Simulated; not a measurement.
Someone proposes this structure and relaxes it. WCl5 (intended: SMILES [Cl][W]([Cl])([Cl])([Cl])[Cl]), all coordinates scaled by 0.88.

```xyz
6

W     -0.0004     0.0003    -0.0006
Cl     1.6333    -0.3486    -1.0168
Cl     0.8372    -0.8700     1.6435
Cl    -0.8369     0.8711    -1.6429
Cl    -1.4337    -1.3287     0.0303
Cl    -0.1995     1.6759     0.9866
```
Charge 0, spin multiplicity 2.

Task: What does the optimisation end at, by B3LYP (VWN5)/def2-TZVP with def2 ECPs, unrestricted?

Result: After 11 energy evaluations the energy has fallen by 168.4 kcal/mol and the intended bonds are there. The end point (C2v): minimum.

Final geometry:
```xyz
6

W     -0.0293    -0.0269     0.0006
Cl     1.8913    -0.3543    -1.1514
Cl     0.9580    -0.9937     1.8798
Cl    -0.9578     0.9947    -1.8794
Cl    -1.6807    -1.5561     0.0336
Cl    -0.1816     1.9363     1.1169
```

At the end point <S²> = 0.75. Spin–orbit coupling is left out, which matters for heavy atoms. The multiplicity was held at 2; other spin states were not compared, and one may lie lower. Bonds are judged by distance (1.2 times the sum of covalent radii, 1.32 for bridging hydrogen, 1.5 where pieces are held stiffly; atoms across a flat four-ring of two O, N, S or halogen bridges, and doubly bridged s-block atoms, are not joined).
